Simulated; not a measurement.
Born–Oppenheimer molecular dynamics of BCl2FH3N (8 atoms, charge 0, multiplicity 1). It starts from a rough guess of a transition structure, not a stationary point.

All numbers below come from UKS r2SCAN-D4/STO-3G.

| Quantity | Value |
| --- | --- |
| ensemble | NVE (velocity Verlet) |
| time step | 0.5 fs |
| steps asked | 150 |
| starting velocities drawn for | 100 K |
| seed | 117163 |

Frames 0.5 fs apart, positions in Å, forces in eV/Å.

Velocities at 35.0 fs (Å/ps):

```
B 1.06 18.75 -18.05
F -7.16 -6.43 -13.88
Cl 1.43 2.53 2.38
Cl 2.80 1.56 2.08
H -25.86 -28.93 10.99
N -1.27 -15.85 19.78
H 36.40 7.30 -1.06
H -17.94 18.16 13.40
```

```xyz
8
Properties=species:S:1:pos:R:3:forces:R:3 time_fs=35.0 energy_less_start_eV=-1.309 T=1781
B -0.395 -0.176 -0.842 0.45 -1.53 2.06
F -0.025 0.859 -1.543 -0.02 0.04 -0.25
Cl 0.484 -1.902 -1.143 -0.78 1.69 0.15
Cl -2.207 -0.351 -0.273 1.11 0.20 -0.46
H 1.006 0.984 1.290 0.02 0.99 -0.19
N 0.418 0.167 1.024 -0.82 -1.08 -0.87
H -0.434 0.175 1.694 1.33 -0.50 -0.56
H 1.094 -0.643 1.228 -1.30 0.19 0.10
8
Properties=species:S:1:pos:R:3:forces:R:3 time_fs=35.5 energy_less_start_eV=-1.282 T=1745
B -0.394 -0.167 -0.851 0.20 -2.24 2.48
F -0.029 0.856 -1.550 0.18 0.57 -0.55
Cl 0.485 -1.901 -1.142 -0.79 1.75 0.13
Cl -2.205 -0.350 -0.272 1.14 0.23 -0.50
H 0.994 0.970 1.295 0.39 1.45 -0.11
N 0.417 0.159 1.034 -0.86 -0.70 -1.63
H -0.414 0.178 1.692 0.55 -0.60 -0.05
H 1.083 -0.633 1.235 -0.82 -0.47 0.23
8
Properties=species:S:1:pos:R:3:forces:R:3 time_fs=36.0 energy_less_start_eV=-1.207 T=1649
B -0.393 -0.158 -0.859 -0.06 -2.95 2.89
F -0.033 0.852 -1.557 0.39 1.11 -0.85
Cl 0.485 -1.899 -1.141 -0.80 1.80 0.11
Cl -2.204 -0.349 -0.271 1.17 0.27 -0.53
H 0.982 0.960 1.300 0.70 1.78 -0.07
N 0.416 0.151 1.044 -0.78 -0.14 -2.48
H -0.393 0.179 1.691 -0.37 -0.68 0.57
H 1.071 -0.625 1.242 -0.25 -1.18 0.38
8
Properties=species:S:1:pos:R:3:forces:R:3 time_fs=36.5 energy_less_start_eV=-1.094 T=1505
B -0.393 -0.150 -0.867 -0.30 -3.61 3.28
F -0.036 0.849 -1.564 0.58 1.62 -1.15
Cl 0.486 -1.898 -1.140 -0.80 1.84 0.09
Cl -2.202 -0.348 -0.270 1.19 0.30 -0.57
H 0.971 0.955 1.305 0.88 1.89 -0.08
N 0.415 0.142 1.053 -0.55 0.55 -3.33
H -0.373 0.179 1.691 -1.36 -0.71 1.24
H 1.058 -0.620 1.251 0.36 -1.88 0.52
8
Properties=species:S:1:pos:R:3:forces:R:3 time_fs=37.0 energy_less_start_eV=-0.971 T=1351
B -0.392 -0.143 -0.874 -0.53 -4.22 3.65
F -0.039 0.847 -1.572 0.76 2.09 -1.44
Cl 0.486 -1.896 -1.139 -0.81 1.88 0.07
Cl -2.200 -0.347 -0.269 1.21 0.33 -0.60
H 0.963 0.954 1.310 0.92 1.77 -0.13
N 0.414 0.134 1.062 -0.22 1.29 -4.02
H -0.356 0.178 1.694 -2.22 -0.71 1.84
H 1.046 -0.619 1.260 0.89 -2.42 0.64
8
Properties=species:S:1:pos:R:3:forces:R:3 time_fs=37.5 energy_less_start_eV=-0.879 T=1234
B -0.392 -0.137 -0.880 -0.72 -4.75 3.97
F -0.043 0.844 -1.579 0.91 2.50 -1.68
Cl 0.487 -1.894 -1.137 -0.81 1.90 0.05
Cl -2.199 -0.347 -0.268 1.21 0.35 -0.62
H 0.957 0.957 1.314 0.84 1.44 -0.22
N 0.413 0.127 1.069 0.10 1.94 -4.42
H -0.344 0.174 1.701 -2.78 -0.69 2.22
H 1.036 -0.624 1.271 1.23 -2.69 0.71
8
Properties=species:S:1:pos:R:3:forces:R:3 time_fs=38.0 energy_less_start_eV=-0.845 T=1191
B -0.392 -0.132 -0.885 -0.87 -5.16 4.24
F -0.046 0.842 -1.587 1.03 2.81 -1.87
Cl 0.487 -1.892 -1.136 -0.80 1.92 0.03
Cl -2.197 -0.346 -0.267 1.21 0.37 -0.64
H 0.953 0.964 1.318 0.67 0.94 -0.31
N 0.412 0.119 1.076 0.32 2.37 -4.38
H -0.339 0.169 1.714 -2.88 -0.66 2.25
H 1.028 -0.635 1.284 1.32 -2.59 0.69
8
Properties=species:S:1:pos:R:3:forces:R:3 time_fs=38.5 energy_less_start_eV=-0.870 T=1220
B -0.391 -0.127 -0.889 -0.96 -5.44 4.42
F -0.049 0.840 -1.595 1.11 3.02 -2.00
Cl 0.488 -1.890 -1.135 -0.80 1.92 0.01
Cl -2.195 -0.345 -0.267 1.20 0.39 -0.66
H 0.951 0.973 1.321 0.46 0.38 -0.37
N 0.411 0.112 1.083 0.36 2.52 -3.91
H -0.341 0.163 1.732 -2.50 -0.64 1.91
H 1.024 -0.653 1.298 1.13 -2.14 0.60
8
Properties=species:S:1:pos:R:3:forces:R:3 time_fs=39.0 energy_less_start_eV=-0.923 T=1285
B -0.392 -0.125 -0.892 -1.00 -5.58 4.52
F -0.052 0.839 -1.603 1.14 3.10 -2.04
Cl 0.488 -1.888 -1.134 -0.79 1.91 0.00
Cl -2.193 -0.344 -0.266 1.18 0.40 -0.67
H 0.950 0.982 1.323 0.24 -0.19 -0.41
N 0.410 0.105 1.088 0.25 2.38 -3.10
H -0.349 0.154 1.755 -1.77 -0.61 1.28
H 1.023 -0.675 1.314 0.76 -1.42 0.42
8
Properties=species:S:1:pos:R:3:forces:R:3 time_fs=39.5 energy_less_start_eV=-0.965 T=1338
B -0.392 -0.123 -0.894 -0.99 -5.57 4.52
F -0.055 0.838 -1.611 1.13 3.06 -1.99
Cl 0.488 -1.885 -1.132 -0.78 1.90 -0.02
Cl -2.191 -0.343 -0.265 1.15 0.40 -0.68
H 0.949 0.992 1.324 0.05 -0.68 -0.41
N 0.409 0.099 1.093 0.03 2.04 -2.15
H -0.361 0.145 1.780 -0.89 -0.56 0.51
H 1.024 -0.702 1.331 0.31 -0.58 0.21
8
Properties=species:S:1:pos:R:3:forces:R:3 time_fs=40.0 energy_less_start_eV=-0.973 T=1348
B -0.393 -0.122 -0.896 -0.93 -5.42 4.41
F -0.058 0.837 -1.620 1.07 2.89 -1.85
Cl 0.488 -1.883 -1.131 -0.77 1.87 -0.03
Cl -2.188 -0.342 -0.264 1.12 0.40 -0.67
H 0.948 1.000 1.325 -0.09 -1.08 -0.37
N 0.408 0.093 1.098 -0.23 1.57 -1.21
H -0.375 0.134 1.807 -0.03 -0.49 -0.26
H 1.025 -0.729 1.349 -0.14 0.26 -0.03
8
Properties=species:S:1:pos:R:3:forces:R:3 time_fs=40.5 energy_less_start_eV=-0.944 T=1312
B -0.393 -0.123 -0.896 -0.82 -5.14 4.20
F -0.060 0.837 -1.629 0.98 2.60 -1.62
Cl 0.489 -1.880 -1.130 -0.76 1.84 -0.04
Cl -2.186 -0.341 -0.264 1.07 0.40 -0.67
H 0.948 1.005 1.324 -0.19 -1.37 -0.30
N 0.407 0.087 1.103 -0.48 1.06 -0.39
H -0.390 0.122 1.834 0.71 -0.40 -0.93
H 1.026 -0.756 1.366 -0.50 1.00 -0.25
```

Of the whole run (75 fs, mean temperature of the second half 1021 K): The conserved energy stayed within 0.92 meV per atom of its start (net change -0.13 meV per atom), so the integration is sound. The system heated up, since it started high on the potential surface and ran downhill. A run of 0.075 ps of so small a system gives no equilibrium averages. The orbitals stay closed-shell, which can raise the energy where a bond breaks towards radicals; this wasn't checked here. Limits of this set-up: minimal basis.

Time of the run: 6.5 min on 1 CPU thread of a shared host.
